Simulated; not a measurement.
Reactions of `CN=[C](C)[GaH2]`.

Gas-phase electronic energies from the program, PBE0-D4/def2-TZVP geometries. CBS: MP2 limit from def2 TZ/QZ plus the TZ coupled-cluster correction, frozen cores. This one scheme is used for every species. Double bonds are as drawn, so ΔE can hold a change between cis and trans. DFT in def2-TZVPP. For Ga outer-core shells are correlated without core-valence functions, which leaves a few kJ/mol of doubt a bond. Scalar relativity is left out up to krypton. One conformer a species, not always the lowest. Close contacts that the SMILES don't draw, and that count in the energies: Ga···S 2.62 Å in `S[CH2][GaH2]`.

```
                                                                  reaction  r2SCAN-D4 (kcal/mol)
               `C/N=[C](\C)[GaH2]` + `NCS` → `S[CH2][GaH2]` + `C/N=C(\C)N`                 -25.6
     `C/N=[C](\C)[GaH2]` + `B1B[SiH2]1` → `[GaH2][B]1B[SiH2]1` + `C/C=N/C`                 -17.9
`C/N=[C](\C)[GaH2]` + `C[NH][AlH2]` → `CC1=[N+](C)[AlH2-][N]1C` + `[GaH3]`                 -32.6
                      `C/N=[C](\C)[GaH2]` + HCl → `C/N=C(/C)Cl` + `[GaH3]`                  -3.7
     `C/N=[C](\C)[GaH2]` + `OCC(F)(F)F` → `FC(F)(F)C[O][GaH2]` + `C/C=N/C`                 -26.5
```

(1) Give the CCSD(T)/CBS values in the same order. (Best estimate.)

Largest T1 diagnostic: 0.015, for `[GaH2][B]1B[SiH2]1`.

Results:

(1) Computed: -21.8, -17.3, -27.6, 1.0, -25.2 kcal/mol.

Wall-clock times of runs on species here (2 to 18 atoms): PBE0-D4/def2-TZVPP single point (14 runs), 0.2 to 20 s each on 2 to 4 threads, plus one NVIDIA H100 GPU for 2 of the runs; PBE0-D4/def2-TZVP vibrational analysis (11 runs), 1.5 s to 4.6 min each on 2 to 4 threads. They ran on various AMD EPYC and Arm Neoverse processors (where recorded). Some hosts and some GPUs were shared, and the program was a development build.
